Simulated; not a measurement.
Input (PBE0/def2-SVP):

Input:
```yaml
crystal:
  periodic: [false, false, false]
  atoms:
    - {symbol: O, position_ang: [1.39901660, -0.49795935, 0.03366731]}
    - {symbol: B, position_ang: [0.19588406, -0.06972205, 0.00471395]}
    - {symbol: O, position_ang: [-0.98129508, -0.92517319, -0.15754506]}
    - {symbol: O, position_ang: [-0.18219759, 1.33930127, 0.12954563]}
    - {symbol: H, position_ang: [-1.78320164, -0.46787925, 0.10955747]}
    - {symbol: H, position_ang: [-1.08041008, 1.48713965, -0.17847023]}
basis:
  gaussian:
    orbitals: def2-SVP
hamiltonian:
  xc: {name: PBE0}
total_charge: -1
```

Output:

```
WARN dft: RAYON_NUM_THREADS=1 ignored (pool sized by the plan → 1); use --threads N
Functional definition: PBE0
integrals: 0.02 GiB planned
699 factors; their error is unknown
mean field: 0.16 GiB planned
mean field evaluation 1: about -6837.7059 eV, gradient 4.2e1 eV
mean field evaluation 2: about -6829.9976 eV, gradient 7.7e1 eV
mean field evaluation 4: about -6841.0951 eV, gradient 2.6e0 eV
mean field evaluation 8: about -6841.1213 eV, gradient 2.2e-2 eV
mean field -6841.12133348 eV, -251.4065719267 hartree, gradient 8.3e-6 eV, S^2 0.000000; 0 other end points of the search recorded, 0 dependent functions left out
reference -6841.12135449 eV, -251.4065726989 hartree; 16, 16 occupied and 50, 50 virtual orbitals, 699 factors
Total energy: -6841.12135449 eV, -251.4065726989 hartree
```
